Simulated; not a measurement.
U2+, 90 electrons, occupied as [Rn] 5f4.

All-electron calculation, scalar-relativistic Kohn-Sham, PBEsol, spin-polarised, spherical densities, finite nucleus; open shells are filled with parallel spins first (spin-orbit coupling, left out, can overturn this in heavy ions); Fermi nuclear charge, rms radius 5.8571 fm. Program: a radial shooting solver on a logarithmic mesh with Libxc functionals.

Energy parts (eV):
part                       energy
total                  -760667.51
kinetic                 893196.08
electron-nucleus      -1923694.05
Hartree                 282480.40
exchange-correlation    -12649.94

Orbitals (lengths in bohr, moments of r in powers of bohr; r(max) is where P^2 peaks; r(90%) holds 90 % of the orbital's charge):
| orbital | occ. | eigenvalue (eV) | <r^2> | r(max) | r(90%) | <r> |
|---|---|---|---|---|---|---|
| 1s down | 1 | -115891.2 | 0.0002621 | 0.008134 | 0.0253 | 0.01366 |
| 1s up | 1 | -115891.2 | 0.0002621 | 0.008134 | 0.0253 | 0.01366 |
| 2s up | 1 | -21679.17 | 0.003915 | 0.04833 | 0.0896 | 0.05735 |
| 2s down | 1 | -21679.16 | 0.003915 | 0.04833 | 0.0896 | 0.05735 |
| 2p up | 3 | -18029.51 | 0.003497 | 0.04127 | 0.0874 | 0.05341 |
| 2p down | 3 | -18029.50 | 0.003497 | 0.04127 | 0.0874 | 0.05341 |
| 3s up | 1 | -5480.155 | 0.02507 | 0.1368 | 0.217 | 0.1479 |
| 3s down | 1 | -5479.845 | 0.02507 | 0.1368 | 0.217 | 0.1479 |
| 3p up | 3 | -4466.334 | 0.02686 | 0.1395 | 0.228 | 0.1521 |
| 3p down | 3 | -4466.013 | 0.02686 | 0.1395 | 0.228 | 0.1521 |
| 3d up | 5 | -3582.735 | 0.02237 | 0.1140 | 0.214 | 0.1384 |
| 3d down | 5 | -3582.484 | 0.02237 | 0.1140 | 0.214 | 0.1384 |
| 4s up | 1 | -1402.268 | 0.1158 | 0.3046 | 0.458 | 0.3204 |
| 4s down | 1 | -1402.053 | 0.1158 | 0.3046 | 0.458 | 0.3204 |
| 4p up | 3 | -1070.836 | 0.1351 | 0.3254 | 0.498 | 0.3450 |
| 4p down | 3 | -1070.651 | 0.1351 | 0.3255 | 0.498 | 0.3450 |
| 4d up | 5 | -736.1206 | 0.1475 | 0.3285 | 0.530 | 0.3581 |
| 4d down | 5 | -735.9194 | 0.1475 | 0.3286 | 0.530 | 0.3581 |
| 4f up | 7 | -381.2531 | 0.1473 | 0.2854 | 0.550 | 0.3547 |
| 4f down | 7 | -380.9441 | 0.1472 | 0.2854 | 0.550 | 0.3546 |
| 5s up | 1 | -318.5716 | 0.4987 | 0.6335 | 0.943 | 0.6680 |
| 5s down | 1 | -317.5117 | 0.4971 | 0.6330 | 0.941 | 0.6670 |
| 5p up | 3 | -216.2605 | 0.6359 | 0.7042 | 1.07 | 0.7528 |
| 5p down | 3 | -214.8348 | 0.6331 | 0.7033 | 1.07 | 0.7511 |
| 5d up | 5 | -108.4839 | 0.8948 | 0.7982 | 1.29 | 0.8874 |
| 5d down | 5 | -106.6375 | 0.8899 | 0.7962 | 1.29 | 0.8848 |
| 6s up | 1 | -58.8809 | 2.456 | 1.356 | 2.11 | 1.483 |
| 6s down | 1 | -56.7443 | 2.482 | 1.358 | 2.12 | 1.490 |
| 6p up | 3 | -34.7701 | 3.758 | 1.627 | 2.64 | 1.829 |
| 6p down | 3 | -33.0181 | 3.842 | 1.636 | 2.67 | 1.849 |
| 7s up | 0 | -14.2659 | 14.20 | 3.229 | 5.08 | 3.571 |
| 5f up | 4 | -14.1286 | 2.886 | 1.079 | 2.50 | 1.521 |
| 7s down | 0 | -13.5255 | 14.58 | 3.288 | 5.14 | 3.619 |
| 6d up | 0 | -13.3530 | 9.056 | 2.334 | 4.21 | 2.812 |
| 6d down | 0 | -12.3251 | 9.584 | 2.383 | 4.34 | 2.891 |
| 5f down | 0 | -12.1485 | 3.133 | 1.077 | 2.63 | 1.572 |

The highest occupied level is 5f up at -14.129 eV. The configuration is held as typed, so some empty levels lie below it. The electron density at the nucleus is 6.756e+06 e/bohr^3 (large components only). The spin density at the nucleus is -13.33 e/bohr^3 (1s 0.04, 2s -0.96, 3s -6.62, 4s 6.04, 5s -31.15, 6s 19.32). The density falls to 0.001 e/bohr^3 at r = 3.82 bohr. For comparison, the ionisation energy in NIST's Atomic Spectra Database is 19.8 eV (measured). In exact Kohn-Sham theory the highest level is minus the ionisation energy, but local and semilocal functionals leave it too shallow, through self-interaction and a potential that decays too fast; potentials with the right tail come closer. Spin moment in Bohr magnetons: 4.

Time and hardware: the run behind this needed 0.36 s (wall time) on one thread (processor not recorded).
